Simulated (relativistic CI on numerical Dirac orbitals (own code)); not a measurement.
# Th4+: M4,5 absorption edge

Computed with this model: Dirac-Coulomb-Breit CI, orbitals from a KLI potential per configuration, QED by a radiative potential, multiplet model of core-to-valence dipole absorption, unscaled Slater integrals; configurations [Xe] 4f14 5d10 6s2 6p6 → [Ar] 3d9 4s2 4p6 4d10 4f14 5s2 5p6 5d10 5f 6s2 6p6; 300 K; Lorentzian 3 eV and Gaussian 0.5 eV FWHM. Energies are those of the free ion, without screening or charge transfer. The branching ratio is the share of the lower-energy edge in the whole absorption, uncertain by about 0.02 where the edges overlap. S is read from ⟨S²⟩ = S(S + 1).

free ion: ground-state S = 0.00, centroid 3398.32 eV, branching ratio 0.607. Peaks (eV, height): 3336.5 (100), 3494.0 (64).

The statistical ratio of this edge is 3/5 = 0.600. Values above it arise where the holes sit mainly in the j = l + 1/2 valence subshell or the ground state has high spin; values below it where core-valence Coulomb terms move weight to the upper edge, as in nearly empty shells. At deep edges of heavy elements the radial integrals of the two core levels differ, which raises the baseline.

Strongest unbroadened transitions for free ion:

```
Energy (eV)  Relative strength
    3336.52              100.0
    3493.86               64.7
```
